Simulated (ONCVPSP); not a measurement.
**Building the ONCV potential for praseodymium (Pr) (PW91, fully relativistic).**

- Element: Pr
- Generator: ONCVPSP 4.0.1
- Type: optimised norm-conserving Vanderbilt (ONCV)
- Functional: PW91
- Relativity: fully relativistic
- Frozen core: [Kr] 4d10
- Valence charge: 13
- Reference configuration: 4f3 5s2 5p6 6s1 (charge +1)
- Partial waves: 5s+6s: rc 2.40 bohr, ncon 4, nbas 7, qcut 4.6 1/bohr, 2 projectors; 5p: rc 1.65 bohr, ncon 3, nbas 6, qcut 5.5 1/bohr, 2 projectors, debl 2.5 Ha; d scattering state at 0.28 Ha: rc 1.85 bohr, ncon 3, nbas 7, qcut 4.5 1/bohr, 3 projectors, debl 1.2 Ha; 4f: rc 1.10 bohr, ncon 4, nbas 9, qcut 16.4 1/bohr, 1 projector
- Local potential: polynomial inside 0.80 bohr (lpopt 5, dvloc0 0 Ha)
- Core correction: Teter function, fcfact 2.5, rcfact 1.7

Open shells are filled in proportion to 2j + 1.

In the d channel the program set the typed energies aside and used 0.050, 1.250, 2.450 Ha (j = l + 1/2; the other j can differ).

All-electron outer shells of the reference configuration (PW91, scalar-relativistic, ld1.x):

```tsv
shell	level (eV)	outermost node (bohr)	outermost maximum (bohr)
5s	-44.95	0.74	1.35
5p	-27.37	0.79	1.53
6s	-8.10	1.80	3.61
4f	-7.10	–	0.69
```

**Question.** Estimate the cutoffs (Ha) at which the residual kinetic energy of the hardest occupied pseudo-wave falls to 1 and 0.1 mHa per electron.

**Answer.** 105 Ha and 117 Ha.

**Question.** Does the potential have ghost states?

**Answer.** Ghosts flagged at negative energy: s at -437.1 eV, p3/2 at -143.2 eV, p1/2 at -116.1 eV; GHOST(+) flagged for d5/2 at 97.6 eV, d3/2 at 99.0 eV. A true bound ghost makes a file unfit for plane-wave use.

**Question.** Which valence shell sets the plane-wave cutoff?

**Answer.** 4f: 105 Ha for 1 mHa per electron, against 14 Ha for 5p.

Tests left out (the all-electron energies of this program are off by 10 to 40 meV for near-neutral 4f atoms).

The ONCVPSP run behind this took 6.3 s of wall time on one thread (processor not recorded).
